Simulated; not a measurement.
Consider the ligand exchange at the Si–O bond: `O[SiH2]OCF` + `O[Si](O)(O)O` → `O[SiH2]O[Si](O)(O)O` + `OCF`.

Gas-phase electronic energies from the program, PBE0-D4/def2-TZVP geometries. CBS: MP2 limit from def2 TZ/QZ plus the TZ coupled-cluster correction, frozen cores. This one scheme is used for every species. Functionals use def2-TZVPP. B3LYP here is the variant with VWN-RPA as its local correlation; programs differ in this. One conformer a species, not always the lowest.

`O[SiH2]OCF`:

Cartesian coordinates in Å:
```
O -1.463 -0.245 -1.272
Si -0.611 0.909 -0.477
O 0.177 0.292 0.839
C 1.071 -0.750 0.820
F 2.222 -0.385 0.162
H -2.253 -0.591 -0.856
H -1.490 1.946 0.110
H 0.336 1.443 -1.475
H 0.668 -1.625 0.297
H 1.343 -0.993 1.850
```

`O[Si](O)(O)O`:

Z-matrix (Å, degrees):
```
Si
O 1 1.631
O 1 1.631 2 106.4
O 1 1.631 2 106.4 3 -124.1
O 1 1.631 2 115.9 3 118.0
H 2 0.958 1 116.6 3 -36.8
H 3 0.958 1 116.6 2 160.8
H 4 0.958 1 116.6 2 36.8
H 5 0.958 1 116.6 2 81.2
```

`O[SiH2]O[Si](O)(O)O`:

Z-matrix (Å, degrees):
```
Si
O 1 1.646
O 1 1.635 2 110.4
H 1 1.484 2 107.6 3 -122.3
H 1 1.478 2 108.5 3 117.2
Si 2 1.619 1 135.7 3 39.2
H 3 0.963 1 114.4 2 -42.5
O 6 1.625 2 114.8 1 104.7
O 6 1.641 2 104.5 1 -12.3
O 6 1.630 2 109.8 1 -135.5
H 8 0.958 6 117.1 2 87.9
H 9 0.958 6 116.9 2 165.6
H 10 0.958 6 117.4 2 36.7
```

`OCF`:

Cartesian coordinates in Å:
```
O 0.315 0.950 0.411
C -0.032 -0.168 -0.301
F -1.320 -0.566 -0.003
H 0.424 0.715 1.337
H 0.613 -1.028 -0.086
H -0.001 0.097 -1.359
```

```csv
level,ΔE (kJ/mol)
PBE-D4,-28.4
PBE0-D4,-30.2
ωB97M-V,-29.2
B3LYP,-25.6
SCS-MP2/def2-TZVPP,-28.0
CCSD(T)/def2-TZVPP,-29.3
HF/CBS(def2),-28.8
CCSD/CBS(def2),-29.1
```

**Question.** What does CCSD(T)/CBS give? (Best estimate.)

**Answer.** The calculation gave: -29.4 kJ/mol. The listed levels differ from it by 1.0, -0.8, 0.2, 3.8, 1.4, 0.1, 0.6, 0.3 kJ/mol.

Largest T1 diagnostic among the species: 0.012.

The D4 term adds −5.3 kJ/mol with B3LYP and −3.2 kJ/mol with PBE0; it sums over pairs of atoms, weighted by their polarisabilities, and B3LYP, whose exchange is more repulsive, gets the larger term.

CCSD(T)/CBS has its own doubt, a few kJ/mol and more with outer-core shells, so smaller differences from it don't rank the levels.

Wall times of runs on species here (6 to 13 atoms): PBE0-D4/def2-TZVPP single point (4 runs), 0.9 to 5 s each on 2 to 4 threads, plus one NVIDIA H100 GPU for one of the runs; B97M-V/def2-TZVPP single point (2 runs), 2.7 to 11 s each on 2 threads; CCSD(T)/def2-TZVPP single point (4 runs), 7.5 s to 3.5 min each on 2 to 4 threads, plus one NVIDIA H100 GPU for 2 of the runs; PBE0-D4/def2-TZVP vibrational analysis (2 runs), 24 s to 4.1 min each on 2 threads. They ran on AMD EPYC 7R13 or Arm Neoverse N1 (where recorded). Some hosts and some GPUs were shared with other jobs. The program was a development build.
